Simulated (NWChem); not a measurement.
System: AlPH$_{6}$; SMILES of its parts P.[AlH3]

Here is an NWChem input.

```
start job
memory heap 200 mb stack 900 mb global 1100 mb
geometry units angstroms noautosym nocenter noautoz
  Al     0.001733     1.388317     0.005962
  H     -0.050841     1.702099     1.575695
  H      1.403940     1.522221    -0.757413
  H     -1.350315     1.507459    -0.845607
  P      0.003564    -1.142155     0.204044
  H      1.058490    -1.774012     0.909766
  H      0.040475    -1.920564    -0.980378
  H     -1.091975    -1.775225     0.843600
end
basis spherical
  Al library def2-svpd
  H library def2-svpd
  P library def2-svpd
end
dft
  xc hfexch
  iterations 150
end
property
  response 1 0.0
end
task dft property
```

Parts of the log:

```
             Northwest Computational Chemistry Package (NWChem) 7.3.0
             --------------------------------------------------------

                             Geometry "geometry" -> ""
                             -------------------------

 Output coordinates in angstroms (scale by  1.889725989 to convert to a.u.)

  No.       Tag          Charge          X              Y              Z
 ---- ---------------- ---------- -------------- -------------- --------------
    1 Al                  13.0000     0.00173300     1.38831700     0.00596200
    2 H                    1.0000    -0.05084100     1.70209900     1.57569500
    3 H                    1.0000     1.40394000     1.52222100    -0.75741300
    4 H                    1.0000    -1.35031500     1.50745900    -0.84560700
    5 P                   15.0000     0.00356400    -1.14215500     0.20404400
    6 H                    1.0000     1.05849000    -1.77401200     0.90976600
    7 H                    1.0000     0.04047500    -1.92056400    -0.98037800
    8 H                    1.0000    -1.09197500    -1.77522500     0.84360000

 Effective nuclear repulsion energy (a.u.)      86.3800216850

  xc_inp: hfexch multiplicative factor not found.
                              NWChem Property Module
                              ----------------------

                                 NWChem DFT Module
                                 -----------------

 Summary of "ao basis" -> "ao basis" (spherical)
 ------------------------------------------------------------------------------
       Tag                 Description            Shells   Functions and Types
 ---------------- ------------------------------  ------  ---------------------
 Al                        def2-svpd                10       24   5s3p2d
 H                         def2-svpd                 4        8   2s2p
 P                         def2-svpd                10       24   5s3p2d

            General Information
            -------------------
          SCF calculation type: DFT
          Wavefunction type:  closed shell.
          No. of atoms     :     8
          No. of electrons :    34
           Alpha electrons :    17
            Beta electrons :    17
          Charge           :     0
          Spin multiplicity:     1
          Use of symmetry is: off; symmetry adaption is: off
          Maximum number of iterations: 150
          AO basis - number of functions:    96
                     number of shells:    44
          Convergence on energy requested:  1.00D-06
          Convergence on density requested:  1.00D-05
          Convergence on gradient requested:  5.00D-04

              XC Information
              --------------
                     Hartree-Fock (Exact) Exchange  1.000

      Superposition of Atomic Density Guess
      -------------------------------------

 Sum of atomic energies:        -585.32542419

      Non-variational initial energy
      ------------------------------

 Total energy =    -585.762552
 1-e energy   =    -982.594794
 2-e energy   =     310.452221
 HOMO         =      -0.342700
 LUMO         =       0.037132

   convergence    iter        energy       DeltaE   RMS-Dens  Diis-err
 ---------------- ----- ----------------- --------- --------- ---------
 d= 0,ls=0.0,diis     1   -585.9027102898 -6.72D+02  5.58D-03  1.32D-01
 d= 0,ls=0.0,diis     2   -585.9394634086 -3.68D-02  2.24D-03  9.85D-03
 d= 0,ls=0.0,diis     3   -585.9425915607 -3.13D-03  7.54D-04  8.59D-04
 d= 0,ls=0.0,diis     4   -585.9428828277 -2.91D-04  1.73D-04  3.28D-05
 d= 0,ls=0.0,diis     5   -585.9428980886 -1.53D-05  3.38D-05  1.48D-06
 d= 0,ls=0.0,diis     6   -585.9428987728 -6.84D-07  5.34D-06  6.00D-08

         Total DFT energy =     -585.942898772804
      One electron energy =     -983.617984215425
           Coulomb energy =      354.179325551232
    Exchange-Corr. energy =      -42.884261793654
 Nuclear repulsion energy =       86.380021685043

 Numeric. integr. density =        0.000000000000

                       DFT Final Molecular Orbital Analysis
                       ------------------------------------

 Vector   15  Occ=2.000000D+00  E=-4.289212D-01
              MO Center=  5.8D-03,  9.8D-02,  1.1D-01, r^2= 3.7D+00
   Bfn.  Coefficient  Atom+Function         Bfn.  Coefficient  Atom+Function
  ----- ------------  ---------------      ----- ------------  ---------------
    61      0.495872  5 P  py                58      0.309353  5 P  py
    51      0.258438  5 P  s                  3     -0.219710  1 Al s
    55     -0.174062  5 P  py                50      0.155980  5 P  s
    25     -0.141694  2 H  s                 33     -0.141344  3 H  s
    41     -0.139607  4 H  s                  2     -0.123349  1 Al s

 Vector   16  Occ=2.000000D+00  E=-4.000125D-01
              MO Center=  2.7D-01,  1.5D+00,  5.6D-01, r^2= 2.7D+00
   Bfn.  Coefficient  Atom+Function         Bfn.  Coefficient  Atom+Function
  ----- ------------  ---------------      ----- ------------  ---------------
    25      0.344637  2 H  s                 26      0.284474  2 H  s
    33     -0.244652  3 H  s                 11      0.218167  1 Al pz
    34     -0.201942  3 H  s                 14      0.154667  1 Al pz
     8     -0.142124  1 Al pz                41     -0.100718  4 H  s
    42     -0.083199  4 H  s                  9     -0.060311  1 Al px

 Vector   17  Occ=2.000000D+00  E=-3.999520D-01
              MO Center= -2.7D-01,  1.4D+00, -5.7D-01, r^2= 2.7D+00
   Bfn.  Coefficient  Atom+Function         Bfn.  Coefficient  Atom+Function
  ----- ------------  ---------------      ----- ------------  ---------------
    41      0.340631  4 H  s                 42      0.281243  4 H  s
    33     -0.256641  3 H  s                  9     -0.218758  1 Al px
    34     -0.211908  3 H  s                 12     -0.155180  1 Al px
     6      0.142495  1 Al px                25     -0.082625  2 H  s
    18     -0.071206  1 Al d  1              26     -0.068299  2 H  s

 Vector   18  Occ=0.000000D+00  E= 6.625430D-02
              MO Center=  3.9D-03,  3.7D-01,  8.6D-02, r^2= 1.6D+01
   Bfn.  Coefficient  Atom+Function         Bfn.  Coefficient  Atom+Function
  ----- ------------  ---------------      ----- ------------  ---------------
     4      5.138929  1 Al s                  5     -3.798460  1 Al s
    53     -1.542035  5 P  s                 52     -0.907605  5 P  s
    74      0.596758  6 H  s                 82      0.595749  7 H  s
    90      0.592928  8 H  s                 13     -0.479834  1 Al py
    26     -0.423340  2 H  s                 34     -0.422339  3 H  s

 Vector   19  Occ=0.000000D+00  E= 8.178312D-02
              MO Center=  1.1D-04,  1.6D+00, -1.3D-02, r^2= 1.3D+01
   Bfn.  Coefficient  Atom+Function         Bfn.  Coefficient  Atom+Function
  ----- ------------  ---------------      ----- ------------  ---------------
    53      3.870708  5 P  s                  5     -2.539317  1 Al s
     4      1.283075  1 Al s                 74     -0.830751  6 H  s
    82     -0.829497  7 H  s                 90     -0.827371  8 H  s
    13      0.686022  1 Al py                24      0.570813  1 Al d  2
    61     -0.396769  5 P  py                22      0.325512  1 Al d  0

 Vector   20  Occ=0.000000D+00  E= 1.130676D-01
              MO Center=  1.3D-01, -8.0D-01,  1.8D-01, r^2= 5.5D+00
   Bfn.  Coefficient  Atom+Function         Bfn.  Coefficient  Atom+Function
  ----- ------------  ---------------      ----- ------------  ---------------
    34      0.297630  3 H  s                 20      0.260772  1 Al d -2
    21     -0.219184  1 Al d -1              94      0.216758  8 H  px
    26     -0.214288  2 H  s                 95      0.205941  8 H  py
    89     -0.192173  8 H  s                 71     -0.178901  5 P  d  1
    87     -0.168740  7 H  py                12     -0.157974  1 Al px

     Multipole analysis of the density
     ---------------------------------

     L   x y z        total         alpha         beta         nuclear
     -   - - -        -----         -----         ----         -------
     0   0 0 0     -0.000000    -17.000000    -17.000000     34.000000

     1   1 0 0      0.002010     -0.080029     -0.080029      0.162069
     1   0 1 0     -1.730135     -1.033039     -1.033039      0.335944
     1   0 0 1      0.136055     -3.601659     -3.601659      7.339373

     2   2 0 0    -25.018420    -23.421778    -23.421778     21.825135
     2   1 1 0     -0.017488      0.047971      0.047971     -0.113430
     2   1 0 1      0.001617     -0.019749     -0.019749      0.041115
     2   0 2 0    -21.925757   -121.841073   -121.841073    221.756390
     2   0 1 1     -0.615746      7.481442      7.481442    -15.578629
     2   0 0 2    -24.937105    -24.783346    -24.783346     24.629587

 *** CALLING NEW AORESP DRIVER FOR CLOSED AND OPEN SHELLS ***
 Entering AOResponse driver routine

--------------------------------------------------------------------------------

          -----------------------------------------------
          Solving response equations for perturbing field
          -----------------------------------------------

 number of frequencies:     1
 frequency in a.u.:  0.0000000E+00
 Perturbing field: electric
 Using El. Dipole Length Gauge

[...]

 DFT Linear Response polarizability / au
 Frequency  =       0.0000000 / au
              X              Y              Z
 -----------------------------------------------
 X      54.9605397     -0.0133201      0.0033770
 Y      -0.0133201     67.6473738     -0.9949664
 Z       0.0033770     -0.9949663     55.0316410
 -----------------------------------------------
 Eigenvalues =      54.9612385     67.7253762     54.9529399
 Isotropic   =      59.2131848
 Anisotropic =      12.7682890
 -----------------------------------------------

 Magnetic Dipole Response Matrix (nonzero elements):

 Exiting AOResponse driver routine
```

Level: Hartree-Fock/def2-SVPD. Coordinates come from a PBE0/def2-SVP optimisation.
